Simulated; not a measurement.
Reactions of `CNBCBr`.

Computed with an electronic-structure code on PBE0-D4/def2-TZVP structures; ΔE is electronic, products minus reactants. CCSD(T)/CBS is the MP2 limit (def2-TZVPP, def2-QZVPP) plus CCSD(T) − MP2 in def2-TZVPP, frozen cores. This one scheme is used for every species, atoms too. DFT in def2-TZVPP. Open shells (•) are unrestricted, without spin–orbit coupling. Spin–orbit coupling would lower the free atoms: a little for B, C; clearly for Br. For Br outer-core shells are correlated without core-valence functions, so the limit isn't a true one: a few kJ/mol of doubt a bond, and 10 to 20 or more in all where bonds break to atoms. Scalar relativity is left out up to krypton. One conformer a species, not always the lowest. Close contacts that the SMILES don't draw, and that count in the energies: Br···B 2.32 Å in `BCBr`; Br···B 2.29 Å in `[SiH3]BCBr`.

| reaction | r2SCAN-D4 (eV) | ωB97X-V (eV) | HF/CBS(def2) (eV) | CCSD/CBS(def2) (eV) |
| --- | --- | --- | --- | --- |
| `CNBCBr` → `NBCBr` + `[CH2]` (triplet) | 3.83 | 4.19 | 2.58 | 3.96 |
| `CNBCBr` + `CC(N)CN` → `CCC(N)CN` + `NBCBr` | -0.40 | -0.39 | -0.36 | -0.40 |
| `CNBCBr` + H₂ → `BCBr` + CH₃NH₂ | 1.28 | 1.26 | 1.11 | 1.23 |
| `CNBCBr` + H₂O → `OBCBr` + CH₃NH₂ | 0.04 | 0.03 | -0.12 | 0.08 |
| `CNBCBr` + HCl → `CNBCl` + `CBr` | -0.93 | -0.92 | -1.05 | -0.88 |
| `CNBCBr` + H₂ → `CBr` + `BNC` | -0.15 | -0.21 | -0.47 | -0.21 |
| `CNBCBr` + SiH₄ → `[SiH3]BCBr` + CH₃NH₂ | 1.56 | 1.61 | 1.81 | 1.60 |
| `CNBCBr` + `OCF` → `CNBOCF` + `CBr` | -1.08 | -1.08 | -1.23 | -1.05 |
| `CNBCBr` + HBr → `CNBBr` + `CBr` | -0.85 | -0.84 | -0.95 | -0.84 |
| `CNBCBr` → B• + Br• + 2 C• + 7 H• + N• | 46.16 | 46.11 | 33.99 | 45.33 |

(1) Give the CCSD(T)/CBS values in the same order. (An estimate is asked.)

Largest T1 diagnostic: 0.014, for B•.

## Answers

(1) The calculation gave: 4.08, -0.40, 1.26, 0.10, -0.87, -0.15, 1.57, -1.03, -0.83, 45.97 eV.

Wall times of runs on species here (2 to 18 atoms): PBE0-D4/def2-TZVPP single point (20 runs), 0.05 to 4 s each on 2 to 4 threads, plus one NVIDIA H100 GPU for one of the runs; CCSD(T)/def2-QZVPP single point (6 runs), 0.15 to 12 s each on 2 threads; CCSD(T)/def2-TZVPP single point (20 runs), 0.1 s to 7.2 min each on 2 to 4 threads, plus one NVIDIA H100 GPU for one of the runs; PBE0-D4/def2-TZVP vibrational analysis (17 runs), 0.15 s to 2.1 min each on 2 to 4 threads. They ran on various AMD EPYC, Arm Neoverse and Intel Xeon processors (where recorded). Some hosts and some GPUs were shared, and the program was a development build.
